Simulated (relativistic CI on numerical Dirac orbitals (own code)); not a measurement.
# Judd-Ofelt analysis for Bk5+

Computed by Dirac-Coulomb-Breit CI, KLI orbitals optimised for each configuration, model QED (radiative potential, 1s self-energy scaled to tabulated hydrogen-like ionisation energies), valence Slater integrals scaled by 0.7 (own radial code, finite nucleus).

Configuration 5f6 alone, in intermediate coupling. Take Ω₂ = 5.26, Ω₄ = 4.3, Ω₆ = 4.38 (10⁻²⁰ cm²) and refractive index n = 1.48 as given. A_ED = 64π⁴e²ν³ n(n² + 2)²/[27h(2J + 1)] Σ Ω_λ |U^λ|², in Gaussian units with ν in cm⁻¹, and A_MD is n³ times the free-ion magnetic-dipole rate; a dash marks a rate that is forbidden or under 2 % of the level's free-ion decay.

Emitting level 5L_6 at 23655 cm⁻¹ (radiative decay alone: multiphonon quenching in a host is left out, and the level can lie too high or too low):

```
  To  ν (cm⁻¹)  U² squared  U⁴ squared  U⁶ squared  Free-ion A(M1) (s⁻¹)
5D_0     23655      0.0000      0.0000      0.1052                     -
7F_1     17908      0.0000      0.0000      0.2796                     -
7F_2     13327      0.0000      0.0079      0.1813                     -
7F_3      9919      0.0000      0.0260      0.0226                     -
7F_4      7301      0.0193      0.2021      0.1583                     -
7F_0      6134      0.0000      0.0000      0.2279                     -
7F_6      5767      0.2054      0.2072      0.0410                  9.67
7F_5      5509      0.0389      0.0342      0.0001                  1.17
```

(1) Give the rates, branching ratios and the radiative lifetime.

Answers

(1) The rates are:

| To | λ (nm) | A_ED (s⁻¹) | A_MD (s⁻¹) | β (%) |
| --- | --- | --- | --- | --- |
| 5D_0 | 423 | 980 | 0 | 36.2 |
| 7F_1 | 558 | 1130 | 0 | 41.7 |
| 7F_2 | 750 | 315 | 0 | 11.6 |
| 7F_3 | 1008 | 33.1 | 0 | 1.2 |
| 7F_4 | 1370 | 104 | 0 | 3.8 |
| 7F_0 | 1630 | 37 | 0 | 1.4 |
| 7F_6 | 1734 | 66.3 | 31.4 | 3.6 |
| 7F_5 | 1815 | 9.46 | 3.78 | 0.5 |

τ_rad = 3.69e-04 s. Computed level positions enter as ν³, so measured ones would change the rates. For the strongest line (558 nm) and an assumed effective width Δλ = 9.4 nm (300 cm⁻¹), the Füchtbauer-Ladenburg formula σ = λ⁴A/(8πcn²Δλ) gives a peak emission cross-section of 0.71 × 10⁻²⁰ cm².

Time and hardware: the run behind this took 0.23 s (wall time) on one thread (processor not recorded).
